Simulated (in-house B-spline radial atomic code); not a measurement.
Radial electron density of Ac II (Ac+), [Rn] 7s2. Computed with a B-spline radial code for spherical atoms: scalar-relativistic (X2C) Hartree-Fock, spin-polarised, averaged over the determinants with the given up and down occupations, Fermi nucleus of rms radius 5.66974 fm.

One-electron X2C: radii and densities carry no picture-change correction, so inner-shell <1/r> comes out high (for 1s by about 2 % at Z = 33, 5 % at 54, 10 % at 75, 30 % at 118) and <r> low.

Columns: r (bohr), 4πr²n(r) (electrons per bohr), bar.

```
0.000225    5.193 #
0.000284    7.003 ##
 0.00036    9.422 ##
0.000455    12.55 ###
0.000576    16.64 ####
0.000729    21.91 ######
0.000923    28.64 #######
 0.00117    37.14 ##########
 0.00148    47.51 ############
 0.00187    59.85 ###############
 0.00237    74.28 ###################
   0.003    90.01 #######################
 0.00379    105.9 ###########################
  0.0048    120.4 ###############################
 0.00607    130.9 ##################################
 0.00769    135.2 ###################################
 0.00973      132 ##################################
  0.0123      123 ################################
  0.0156    113.4 #############################
  0.0197    112.3 #############################
   0.025    126.3 ################################
  0.0316    151.5 #######################################
    0.04    171.4 ############################################
  0.0506      168 ###########################################
   0.064    145.8 #####################################
   0.081    135.6 ###################################
   0.103    154.2 ########################################
    0.13    164.1 ##########################################
   0.164    132.7 ##################################
   0.208    99.11 #########################
   0.263    108.3 ############################
   0.333    114.5 #############################
   0.421    79.98 #####################
   0.533    45.38 ############
   0.675    35.63 #########
   0.854    28.57 #######
    1.08    17.27 ####
    1.37    10.32 ###
    1.73    7.141 ##
    2.19     4.11 #
    2.77    1.888 
    3.51   0.9895 
    4.44   0.5946 
    5.62   0.2562 
    7.11  0.06172 
       9 0.007069 
    11.4 0.0003201 
    14.4 4.841e-06
```

On this grid the curve has 4 maxima, near 0.00769, 0.04, 0.13, 0.333 bohr.

The 7s down radial function P(r) = rR(r), positive near the nucleus:

```tsv
r (bohr)	P
0.000225	0.01141
0.00036	0.01535
0.000576	0.02035
0.000923	0.02657
0.00148	0.03392
0.00237	0.04164
0.00379	0.04779
0.00607	0.04828
0.00973	0.03624
0.0156	0.004856
0.025	-0.04096
0.04	-0.0645
0.064	-0.009047
0.103	0.0854
0.164	0.01676
0.263	-0.1263
0.421	0.06789
0.675	0.1421
1.08	-0.2341
1.73	-0.1223
2.77	0.4491
4.44	0.5275
7.11	0.1756
11.4	0.01265
```

Cost: a run of the calculation behind this took 0.36 s of wall time on one thread (processor not recorded).
